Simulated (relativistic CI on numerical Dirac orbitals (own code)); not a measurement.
Radial parameters of Fl XLV

Calculated at this level of theory: Dirac-Coulomb-Breit CI, orbitals from a KLI potential per configuration, model QED (radiative potential, 1s self-energy scaled to tabulated hydrogen-like ionisation energies up to Z = 110 and extrapolated), unscaled Slater integrals (own radial code, finite nucleus).

Slater integrals F^k, G^k are unscaled and averaged over j, outside the closed core [Kr] 4d10 4f14; ζ comes from projecting the Hamiltonian with its Breit term on Σ l·s of the shell.

- 5s2 5p6 5d2: F^2(5d,5d) = 206460, F^4(5d,5d) = 143300, ζ(5d) = 148560 cm⁻¹; <r>(5d) = 0.4979, <r^2>(5d) = 0.2794 (bohr units).
- 5s2 5p6 5d 5f: ζ(5d) = 148760, F^2(5d,5f) = 200230, F^4(5d,5f) = 137600, G^1(5d,5f) = 244530, G^3(5d,5f) = 159050, G^5(5d,5f) = 117290, ζ(5f) = 28697 cm⁻¹; <r>(5d) = 0.498, <r^2>(5d) = 0.2795, <r>(5f) = 0.514, <r^2>(5f) = 0.2999 (bohr units).
- 5s2 5p5 5d3: ζ(5p) = 1.5558e+06, F^2(5d,5d) = 206530, F^4(5d,5d) = 143350, F^2(5p,5d) = 211730, G^1(5p,5d) = 257310, G^3(5p,5d) = 165150, ζ(5d) = 149060 cm⁻¹; <r>(5p) = 0.4602, <r^2>(5p) = 0.2383, <r>(5d) = 0.4977, <r^2>(5d) = 0.2791 (bohr units).

Problem. Give the Racah parameters of the d shell in 5s2 5p6 5d2.

Solution. B = F²/49 − 5F⁴/441 = 2589 cm⁻¹ and C = 35F⁴/441 = 11373 cm⁻¹.

Averages of the first 10 configurations, taken without configuration mixing, which lowers the lowest level and can move excited configurations by several eV; other configurations of the list can lie among them:

```json
{"Configuration": "5s2 5p6 5d2", "Parity": "even", "States": "45", "Average energy above the lowest level (eV)": "59.6"}
{"Configuration": "5s2 5p6 5d 5f", "Parity": "odd", "States": "140", "Average energy above the lowest level (eV)": "308.9"}
{"Configuration": "5s2 5p5 5d3", "Parity": "odd", "States": "720", "Average energy above the lowest level (eV)": "362.7"}
{"Configuration": "5s2 5p6 5d 5g", "Parity": "even", "States": "180", "Average energy above the lowest level (eV)": "533.5"}
{"Configuration": "5s2 5p6 5d 6s", "Parity": "even", "States": "20", "Average energy above the lowest level (eV)": "390.0"}
{"Configuration": "5s2 5p5 5d2 5f", "Parity": "even", "States": "3780", "Average energy above the lowest level (eV)": "609.9"}
{"Configuration": "5s 5p6 5d3", "Parity": "even", "States": "240", "Average energy above the lowest level (eV)": "682.3"}
{"Configuration": "5s2 5p6 5f 6s", "Parity": "odd", "States": "28", "Average energy above the lowest level (eV)": "640.5"}
{"Configuration": "5s2 5p5 5d2 5g", "Parity": "odd", "States": "4860", "Average energy above the lowest level (eV)": "834.7"}
{"Configuration": "5s2 5p6 5d 6p", "Parity": "odd", "States": "60", "Average energy above the lowest level (eV)": "536.2"}
```

Timing: the calculation behind this took 2.9 s (wall time) on one thread of Arm Neoverse N1. The host was shared, so the time is rough.
